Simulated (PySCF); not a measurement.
Substituent effects on chemical shifts

Parent skeleton `[SiH3:1][O:2][SiH2:3][CH:4]1[CH2:5][CH2:6][CH2:7]1`; one hydrogen on atom 6 is replaced by X. Hydrogens on one atom are averaged.

Calculated, not measured (PySCF): shielding tensors at PBE0/pcSseg-1 (GIAO), geometry: GFN2-xTB. Gas phase, one averaged value for each set of equivalent atoms, one computed conformer, relativity neglected.

Referencing at the same level of theory: TMS for ²⁹Si (σ = 349.16 ppm), ¹³C (σ = 186.93 ppm), ¹H (σ = 31.72 ppm); ¹⁷O (σ = 336.08 ppm) vs H2O.

Parent (X = H): Si1 -44.3, O2 4.8, Si3 -23.5, C4 20.2, C5/C7 21.4, C6 21.0, H(Si1) 5.12, H(Si3) 5.06, H(C4) 2.00 ppm. Effects are Δδ = δ(X) − δ(H), positive for deshielding.

Question: Order these by the shift of C6, most shielded first.
A. X = Cl
B. X = C2H5
C. X = OCH3
D. X = OCHO
E. X = CH2NH2

Answer: B (+16.1 ppm), E (+19.2 ppm), A (+35.5 ppm), D (+43.5 ppm), C (+56.3 ppm).

Question: Order these by the shift of C5/C7, most shielded first.
A. X = Cl
B. X = CH2NH2
C. X = C2H5
D. X = OCH3

Answer: B (+3.6 ppm), C (+6.6 ppm), D (+9.7 ppm), A (+15.1 ppm).

Unscaled 17O shifts of doubly bonded oxygen tend to come out too high, by tens of ppm or more. Experimental scales use liquid or dissolved standards, which lie at an offset from isolated H2O (liquid H2O: subtract about 36 ppm).

Run times: 6 timed runs behind this (PBE0/pcSseg-1 NMR shielding; inputs of 19 to 25 atoms) took 37 s to 1.7 min of wall time each (median 86 s), on one thread of various Arm Neoverse processors. The hosts were shared, so the times are rough.
